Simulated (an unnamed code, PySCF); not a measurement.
C$_{6}$H$_{16}$Si, singlet, at a GFN2-xTB geometry. Base run: PySCF with CASSCF(4,3)/STO-3G.

Here is a job for PySCF.
```python
from pyscf import gto, scf, mcscf
import numpy

mol = gto.Mole()
mol.atom = '''
    Si    0.81232189   -0.16207933   -0.59548497
    C     1.66882809    1.53466271   -0.68556868
    C     1.90350083   -1.34596920    0.41860814
    C    -0.94294737   -0.00652678    0.18337895
    C    -1.80630506    0.93294458   -0.65987817
    C    -1.61802481   -1.37821487    0.22601381
    C    -0.86777979    0.54566306    1.60798402
    H     0.65501652   -0.69876059   -1.96217358
    H     2.65083798    1.44089604   -1.13813836
    H     1.80506318    1.97090132    0.29967219
    H     1.10040298    2.23938394   -1.28372967
    H     2.88546947   -1.43922954   -0.03415562
    H     1.47353646   -2.34086776    0.47192948
    H     2.04644304   -0.99206124    1.43540722
    H    -1.38216835    1.93403619   -0.68240055
    H    -2.81280106    1.00150509   -0.24678178
    H    -1.88371325    0.57222404   -1.68322773
    H    -2.62562091   -1.29615046    0.63393401
    H    -1.05615302   -2.06783541    0.85155936
    H    -1.69008751   -1.80455180   -0.77218430
    H    -1.86677635    0.62869451    2.03691921
    H    -0.28083954   -0.10908214    2.24849590
    H    -0.41474747    1.53465148    1.61843533
'''
mol.basis = 'sto-3g'
mol.verbose = 4
mol.build()

mf = scf.RHF(mol)
mf.kernel()
mc = mcscf.CASSCF(mf, 3, 4)
mc.fix_spin_(ss=0.0)
mc.kernel()
occ = numpy.linalg.eigvalsh(mc.fcisolver.make_rdm1(mc.ci, mc.ncas, mc.nelecas))[::-1]
ss = mc.fcisolver.spin_square(mc.ci, mc.ncas, mc.nelecas)[0]
print('natural occupations', occ.round(4), ' <S^2>', round(ss, 4))
```

Programs used: unnamed code, PySCF; a row that names a program was run with it.

Each row names what was changed in the base input (with any setting that the change needs).

| change | ΔE vs base (kcal/mol) | natural occupations | <S^2> of the state |
|---|---|---|---|
| base | 0.000 | 2.00 1.98 0.02 | 0.00 |
| active space = 10 electrons, 9 orbitals | -29.96 | 2.00 1.98 1.98 1.97 1.97 0.03 0.02 0.02 0.02 | 0.00 |
| orbitals = fixed (CASCI); correction = SC-NEVPT2 | -218.4 | 2.00 1.99 0.01 | 0.00 |
| orbitals = fixed (CASCI) | 6.54 | 2.00 1.99 0.01 | 0.00 |
| code = unnamed; correction = SC-NEVPT2, all electrons | ? | - | - |
| code = unnamed | ? | - | - |
| active space = 8 electrons, 6 orbitals | ? | ? | 0.00 |
| fix_spin_ = off | 0.000 | 2.00 1.98 0.02 | 0.00 |
| solver = newton | 0.162 | 2.00 1.98 0.02 | 0.00 |
| active space = 6 electrons, 7 orbitals | -18.15 | 1.98 1.98 1.97 0.03 0.02 0.02 0.00 | 0.00 |
| active space = 2 electrons, 3 orbitals | -0.127 | 1.98 0.02 0.00 | 0.00 |

### Question
Fill in the missing entries.

### Answer

- code = unnamed; correction = SC-NEVPT2, all electrons, ΔE vs base (kcal/mol): -219.6
- code = unnamed, ΔE vs base (kcal/mol): -1.06
- active space = 8 electrons, 6 orbitals, ΔE vs base (kcal/mol): -9.04
- active space = 8 electrons, 6 orbitals, natural occupations: 2.00 2.00 1.98 1.98 0.03 0.02

Active orbitals are taken around the Fermi level unless the row says otherwise; CASSCF can end in different local minima, and two programs can end on different orbitals. State-averaged rows give the lowest state.
